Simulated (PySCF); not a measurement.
Mean polarisability (bohr³) of eight silicon and germanium compounds: PBE beside B3LYP, computed with PySCF for isolated molecules in the bases named; differences from unrounded values. The eight are the first of their class met in an unordered collection, after screening for sound electronic states; none was chosen by its value. Each molecule has one DFT geometry for both levels.

| molecule | basis | B3LYP | PBE | difference |
|---|---|---|---|---|
| Si(Cl)2(F)(GeH3) (Cl2FGeH3Si), SMILES F[Si](Cl)(Cl)[GeH3] | def2-TZVP | 80.0 | 82.6 | 2.7 |
| Si(H)(Me)(SH)2 (CH₆S₂Si), SMILES S[SiH](S)C | def2-TZVP | 76.6 | ___ | ___ |
| Ge(H)2(Cl)(Et) (C₂H₇ClGe), SMILES [GeH2]([CH2]C)[Cl] | def2-TZVP | 66.9 | 68.5 | 1.7 |
| C₃H₁₀OSi₂, SMILES C(C)([SiH2][SiH2]C)=O | def2-TZVP | 97.5 | 101.6 | 4.1 |
| C3H5NOSi, SMILES N#CC[SiH2]C=O | def2-TZVP | 67.8 | ___ | ___ |
| H6SeSi2, SMILES [SiH3][Se][SiH3] | def2-TZVPD | 87.9 | 90.7 | 2.8 |
| ClFH5NSi2, SMILES N[SiH2][Si@H](F)Cl | def2-TZVP | 72.2 | ___ | ___ |
| Si(Cl)(F)2(NCO) (CClF₂NOSi), SMILES O=C=N[Si](F)(F)Cl | def2-TZVP | 51.6 | 53.7 | 2.1 |

### Question
Complete the blanks. (The exact figures need the calculation; the answer reports its results.)

### Answer

- C3H5NOSi, SMILES N#CC[SiH2]C=O, PBE: 70.6
- C3H5NOSi, SMILES N#CC[SiH2]C=O, difference: 2.8
- ClFH5NSi2, SMILES N[SiH2][Si@H](F)Cl, PBE: 75.2
- ClFH5NSi2, SMILES N[SiH2][Si@H](F)Cl, difference: 3.1
- Si(H)(Me)(SH)2 (CH₆S₂Si), SMILES S[SiH](S)C, PBE: 78.7
- Si(H)(Me)(SH)2 (CH₆S₂Si), SMILES S[SiH](S)C, difference: 2.1

PBE lies below B3LYP in 0 and above it in 8 of the eight; the mean signed difference is 2.7 and the largest 4.1 bohr³.
